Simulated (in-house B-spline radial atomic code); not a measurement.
RPA and G0W0 for Hs III (Hs2+), [Rn] 5f14 6d5 7s1, highest spin, as one setting changes: the share of exact exchange in the PBE hybrid start. A dash marks a level of low quasi-particle weight. Computed with a B-spline radial code for spherical atoms: all electrons, scalar-relativistic (spin-free one-electron X2C), finite nucleus, each spin shell either full or empty, empty states to l = 9 with an (l + 1/2)⁻⁴ tail; G0W0 by contour deformation at full frequency.

Without the two-electron picture change, the correlation of inner shells comes somewhat too large for so heavy an element.

RPA overbinds a lone outer s electron by self-correlation, and G0W0 tends to as well.

```tsv
share of exact exchange in the PBE hybrid start	mean-field level (eV)	G0W0 level (eV)	RPA correlation (Eh)
0	-24.278	6d up -30.11	-10.305
0.1	-24.910	6d up -30.15	-10.242
0.2	-25.548	6d up -30.17	-10.18
0.3	?	?	?
0.4	?	?	?
0.5	-26.935	7s up -29.692	-10.004
0.6	-27.342	7s up -29.649	-9.9479
0.7	-27.748	7s up -29.606	-9.8929
0.8	-28.153	7s up -29.562	-9.839
0.9	-28.558	7s up -29.519	-9.7861
1	-28.961	7s up -29.476	-9.7344
```

(1) What belongs in the row for 0.4?

(2) What belongs in the row for 0.3?

Answers

(1) mean-field level (eV): -26.528; G0W0 level (eV): 7s up -29.733; RPA correlation (Eh): -10.061.

(2) mean-field level (eV): -26.120; G0W0 level (eV): 7s up -29.774; RPA correlation (Eh): -10.12.

Timing: 10 timed runs behind this took 25 to 27 s of wall time each (median 26 s), on one thread of Arm Neoverse N1. The hosts were shared, so the times are rough.
